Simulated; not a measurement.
PBE against PBE0 for InBr2. Each level is taken at its own relaxed geometries (where no basis is named, def2-TZVP with def2 ECPs; DFT functionals carry a dispersion term only where D3 is named).

The structure compared is the lowest at PBE0 among those that both levels reach and that pass the checks made (modes over 15 cm⁻¹, clear bonding, no singlet with degenerate open orbitals and, where defined, T1 under 0.022 for singlets or 0.03 for open shells and <S²> within 0.1 of the pure value). Its geometry at PBE0:

```xyz
3

In     0.6950     0.3640     0.2407
Br    -0.7037     1.4364    -1.5395
Br     0.0088    -1.8004     1.2988
```
Charge 0, spin multiplicity 2.

```
quantity                                                PBE  r2SCAN  B3LYP (VWN5)   PBE0  PBE − PBE0
----------------------------------------------------  -----  ------  ------------  -----  ----------
mean Br–In bond of the doublet (Å)                    2.543   2.506         2.548  2.505      +0.038
highest mode of the doublet (cm⁻¹)                      233     249           233    250         -18
harmonic zero-point energy of the doublet (kcal/mol)   0.67    0.73          0.68   0.73       -0.06
```

Open shells are unrestricted. Only some starts were tried; other isomers or loose complexes may lie lower. Multiplicity 4 is left out (borderline bonding at PBE0). Modes are matched by rank, not by symmetry. The multiplicity alone is fixed; the levels may sit in different spatial states. 

PBE0 is itself an approximate functional, so these are differences between two approximations. Differences are taken before rounding.
Like structures have the same bonds, angles within 12° and torsions within 30°; open shells and d-metal species must also agree within 0.045 Å and 12 % in the top mode, and such a diatomic may not be both longer by over 0.015 Å and stiffer by over 3 % at one level, to screen out the grossest mismatches of electronic state.
Spin–orbit coupling is left out, which matters for heavy atoms.
Bonds are judged by distance (1.2 times the sum of covalent radii, 1.32 for bridging hydrogen, 1.5 where pieces are held stiffly; atoms across a flat four-ring of two O, N, S or halogen bridges, and doubly bridged s-block atoms, are not joined).
